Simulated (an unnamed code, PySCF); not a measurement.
Stretching the Ga1–H6 bond in GaGeH5 (SMILES [GaH2][GeH3]) (multiplicity 1 held, fragments rigid). Energies count from the point at 1.575 Å.
Geometry at that point (charge 0, multiplicity 1):
```xyz
7

Ga    -1.23044    -0.07769    -0.29200
Ge     1.15730     0.07023     0.27369
H      1.98202    -1.14288    -0.19966
H      1.78713     1.32897    -0.36154
H      1.35930     0.19977     1.79857
H     -2.21720     1.04515     0.20263
H     -1.80127    -1.26983    -1.14606
```

```json
[
 {"level": "R-HF/3-21G", "energy at R = 5.038 Å (kcal/mol)": "157.09", "cost": "-"},
 {"level": "U-HF/LANL2DZ", "energy at R = 5.038 Å (kcal/mol)": "61.75", "cost": "-"},
 {"level": "R-HF/cc-pVTZ", "energy at R = 5.038 Å (kcal/mol)": "146.08", "cost": "-"},
 {"level": "R-PBE/cc-pVTZ", "energy at R = 5.038 Å (kcal/mol)": "100.55", "cost": "×1"},
 {"level": "U-B3LYP/cc-pVTZ", "energy at R = 5.038 Å (kcal/mol)": "80.27", "cost": "-"},
 {"level": "U-wB97X-V/cc-pVTZ", "energy at R = 5.038 Å (kcal/mol)": "83.55", "cost": "-"},
 {"level": "R-SCS-MP2/cc-pVTZ", "energy at R = 5.038 Å (kcal/mol)": "108.80", "cost": "-"},
 {"level": "U-SCS-MP2/cc-pVTZ", "energy at R = 5.038 Å (kcal/mol)": "80.97", "cost": "-"},
 {"level": "R-CCSD/cc-pVTZ", "energy at R = 5.038 Å (kcal/mol)": "89.58", "cost": "-"},
 {"level": "R-CCSD(T)/cc-pVTZ", "energy at R = 5.038 Å (kcal/mol)": "68.60", "cost": "×5"},
 {"level": "SC-NEVPT2 on CASSCF(2,2)/cc-pVTZ", "energy at R = 5.038 Å (kcal/mol)": "77.72", "cost": "-"},
 {"level": "FIC-NEVPT4(SD) on CASSCF(2,2)/cc-pVTZ", "energy at R = 5.038 Å (kcal/mol)": "80.56", "cost": "-"},
 {"level": "FIC-MRCISD on CASSCF(2,2)/cc-pVTZ", "energy at R = 5.038 Å (kcal/mol)": "80.27", "cost": "-"},
 {"level": "FIC-MRCISD+Q on CASSCF(2,2)/cc-pVTZ", "energy at R = 5.038 Å (kcal/mol)": "81.12", "cost": "-"}
]
```

The rows run from 61.75 (U-HF/LANL2DZ) to 157.09 kcal/mol (R-HF/3-21G). In cc-pVTZ the value moves R-HF 146.08, R-CCSD 89.58, R-CCSD(T) 68.60, a shift of -77.47 from R-HF to R-CCSD(T). At this length restricted coupled cluster fails: R-CCSD ends too high and R-CCSD(T) too low beside the multireference rows (77.72 to 81.12 kcal/mol), so neither value is the true energy of breaking the bond.

Restricted levels (R-, RO-) in cc, def2 and unpolarised 6-31G sets keep to the state of the molecule at rest. U- levels take the lowest unrestricted solution at each point, which mixes spins at long bonds. Active spaces are followed from a long bond inwards. Curves can end on different states.

Correlated levels freeze the cores. Filled d and f shells under p-block atoms count as core. Rows in 3-21G, LANL2DZ carry no dispersion term and start afresh at each structure; the Pople sets are all-electron and without relativity. LANL2DZ brings its own core potentials from Na on.

Doubts at one or more of the structures used: a restricted determinant that unrestricted orbitals would lower (R-HF/3-21G, R-HF/cc-pVTZ, R-PBE/cc-pVTZ, R-SCS-MP2/cc-pVTZ, R-CCSD/cc-pVTZ, R-CCSD(T)/cc-pVTZ); a spin-contaminated determinant (U-HF/LANL2DZ, U-B3LYP/cc-pVTZ, U-wB97X-V/cc-pVTZ, U-SCS-MP2/cc-pVTZ); other coupled-cluster roots lie near (R-CCSD/cc-pVTZ, R-CCSD(T)/cc-pVTZ); T1 above 0.05 (R-CCSD/cc-pVTZ, R-CCSD(T)/cc-pVTZ).

The values were computed with the unnamed code; PySCF for 3-21G rows, LANL2DZ rows. Each number belongs to the level named beside it.

Costs are rough ratios of core time to R-PBE/cc-pVTZ (about 7 s over the structures, on one shared machine); a dash marks a level with no comparable run of its own.
